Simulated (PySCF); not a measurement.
C7H6P2.
Numbering: `[CH:1]#[C:2][c:3]1[p:4][cH:5][cH:6][c:7]([CH3:8])[p:9]1`

Definitions: NICS(0) = −σiso at the ring centroid; NICS(1) = −σiso and NICS(1)zz = −σzz at ±1 Å along the ring normal z. Level: GIAO PBE0/pcSseg-1 (PySCF, non-relativistic, gas phase) on the GFN2-xTB geometry, one conformer.

Ring bond lengths (Å), with Mayer bond orders in brackets: C3–P4 1.751 (1.26), P4–C5 1.733 (1.30), C5–C6 1.380 (1.48), C6–C7 1.386 (1.38), C7–P9 1.745 (1.29), P9–C3 1.751 (1.25).

What do the NICS probes read (ppm)?

```
             ring                                                 type  NICS(0)  NICS(1), two faces  NICS(1)zz, two faces  rms pucker (Å)  centre to ring atoms, mean (Å)
C3–P4–C5–C6–C7–P9  6-membered ring with 2 P; formal bonds all aromatic     -6.5         -9.6 / -9.6         -22.6 / -22.6            0.00                            1.61
```

What can be read from them?

- C3–P4–C5–C6–C7–P9: mean NICS(1)zz -22.6 ppm, shielded.

And the bond-length index? HOMA = 1 − mean of α(R − Ropt)² over the ring bonds, with Krygowski's 1993 parameters (CC: Ropt 1.388 Å, α 257.7 Å⁻²; CP: Ropt 1.698 Å, α 118.91 Å⁻²).

- C3–P4–C5–C6–C7–P9: HOMA 0.82; the largest term is that of P9–C3, α(R − Ropt)² = 0.33.

What is the mean of the two in-plane components of NICS at the second NICS(1) probe listed for ring C3–P4–C5–C6–C7–P9, 1 Å off the ring?

The isotropic value is a third of the trace: (3 × -9.6 − (-22.6))/2 = -3.1 ppm.

What are the shieldings of the ring atoms and their hydrogens in the same run (means over atoms taken as equivalent)?

```tsv
atoms	environment	σ isotropic (ppm)	principal values of the symmetric part, first atom (ppm)
C3	substituted aromatic carbon	-7.9	-228.3, 25.2, 179.5
P4	phosphorus bonded to 2 C	37.7	-332.6, -74.1, 519.8
C5	aromatic CH carbon	23.3	-135.2, 30.6, 174.6
C6	aromatic CH carbon	49.7	-56.2, 33.9, 171.2
C7	substituted aromatic carbon	7.3	-152.8, -7.1, 181.7
P9	phosphorus bonded to 2 C	25.1	-303.8, -86.5, 465.5
H on C5	aromatic hydrogen	22.36	20.1, 20.1, 26.8
H on C6	aromatic hydrogen	23.49	18.5, 23.3, 28.7
```

The PBE0/pcSseg-1 NMR shielding run behind this (15 atoms in its input) took 48 s of wall time on one thread of Arm Neoverse V1, with a peak memory of 0.86 GiB. The host was shared with other jobs.
